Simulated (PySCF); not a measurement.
Positional isomers: azulene hydroxy+boryl. Gas-phase values, no solvent. One relaxed conformer stands for each flexible species; it need not be the lowest. Strings in code marks are SMILES.

The T1 excitation (TDA) from two functionals at the same geometries (PBE0-D3(BJ)/def2-SVP), both in PySCF: PBE-D3(BJ)/def2-TZVP and ωB97X-D3(BJ)/def2-TZVP. Excitations are Tamm–Dancoff values on a coarser integration grid. The basis has no diffuse functions, so Rydberg states are missing or too high.

```tsv
species	ωB97X-D3(BJ)/def2-TZVP (eV)
`c1(O)cc(c2cccc-2cc1)B`	1.78
`c1ccc2-c(cc1O)ccc2B`	2.07
`Bc1ccc2cccc(O)cc1-2`	2.02
`Bc1cccc2cc(O)cc-2c1`	2.24
```

**Question.** What does PBE-D3(BJ)/def2-TZVP give for each?

**Answer.** 
- `c1(O)cc(c2cccc-2cc1)B`: 1.38
- `c1ccc2-c(cc1O)ccc2B`: 1.83
- `Bc1ccc2cccc(O)cc1-2`: 1.83
- `Bc1cccc2cc(O)cc-2c1`: 2.03
Over these rows, drawn at random from the members with no instability flagged (it was tested for open shells, ions and some series alone), PBE minus ωB97X-D3(BJ): mean -0.26 eV, from -0.40 eV to -0.19 eV.
